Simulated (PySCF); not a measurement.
**Astatine: a sound run and one with changed settings**

Sound run: At [Xe] 4f14 5d10 6s2 6p5, At+ [Xe] 4f14 5d10 6s2 6p4. Calculation: PySCF 2.14, in cc-pVTZ-PP with ECP60MDF (5s4p3d1f, 39 functions); a scalar-relativistic core potential. The sound run starts from symmetry-adapted Hartree-Fock orbitals and uses a fine grid where one is needed.

Changed run: 26 angular points. This setting is unsound on purpose.

```json
{"species": "At", "method": "UHF", "sound run (hartree)": "-261.36006", "changed run (hartree)": "-261.36006", "converged": "yes"}
{"species": "At", "method": "M06-2X", "sound run (hartree)": "-262.35710", "changed run (hartree)": "-262.35429", "converged": "yes"}
{"species": "At", "method": "BP86", "sound run (hartree)": "-262.63338", "changed run (hartree)": "-262.63330", "converged": "yes"}
{"species": "At+", "method": "UHF", "sound run (hartree)": "-261.02801", "changed run (hartree)": "-261.02801", "converged": "yes"}
{"species": "At+", "method": "M06-2X", "sound run (hartree)": "-261.99736", "changed run (hartree)": "-261.99449", "converged": "yes"}
{"species": "At+", "method": "BP86", "sound run (hartree)": "-262.25996", "changed run (hartree)": "-262.25984", "converged": "yes"}
```

Ionisation energy of At:

| method | sound run (eV) | changed run (eV) |
| --- | --- | --- |
| UHF | 9.036 | 9.036 |
| M06-2X | 9.789 | 9.791 |
| BP86 | 10.161 | 10.162 |

A coarse angular grid integrates products of high-l functions wrongly, so density functionals can shift, and the SCF can exploit the error; Hartree-Fock and MP2 need no grid.

For comparison, NIST gives 9.318 eV between the lowest levels.

Timing: 16 of the runs behind this (PySCF) took 0.03 to 2.2 s of wall time each (median 0.23 s), on one thread of Arm Neoverse N1. The hosts were shared with other jobs, which can slow a run. Work shared with other runs, such as the integrals, isn't counted.
